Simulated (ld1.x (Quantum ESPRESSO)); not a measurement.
**gold: TM pseudisation with BLYP, scalar-relativistic reference atom.**

Au, norm-conserving Troullier–Martins (Kleinman–Bylander form), made with ld1.x (Quantum ESPRESSO) 7.5 (BLYP, scalar-relativistic). Core [Xe] 4f14, reference 5d9 6s0 6p0 (charge +2). Waves: 6s (bound, empty): rc 2.15 bohr; 5d (bound): rc 1.25 bohr; 6p (bound, empty): rc 2.80 bohr. Local part: the p channel. Core correction: none.

All-electron outer shells of the reference configuration (BLYP, scalar-relativistic, ld1.x):

```
shell  level (eV)  outermost node (bohr)  outermost maximum (bohr)
   5p      -81.19                   0.52                      0.96
   5d      -27.22                   0.56                      1.20
   6s      -22.91                   1.10                      2.16
   6p      -14.84                   1.29                      2.73
```

Question: Does the generator finish with these settings?

Answer: Yes, a potential is produced and its reference levels are reproduced.

Question: Estimate the cutoffs (Ry, on a coarse ladder) from which the occupation-weighted sum of valence levels, in a spherical-Bessel basis at the reference potential, stays within 10 and 1 mRy of its value at 400 Ry.

Answer: 70 Ry and 90 Ry.

Question: What does a ghost test show?

Answer: No extra level below or beside the all-electron valence levels (s, d, p, f tested).

Its largest configuration-test error is -147 meV (5d8 6s0 6p0). 4 of 7 tests not solved or not reliable.

The run behind this took 5.4 s on one thread (processor not recorded).
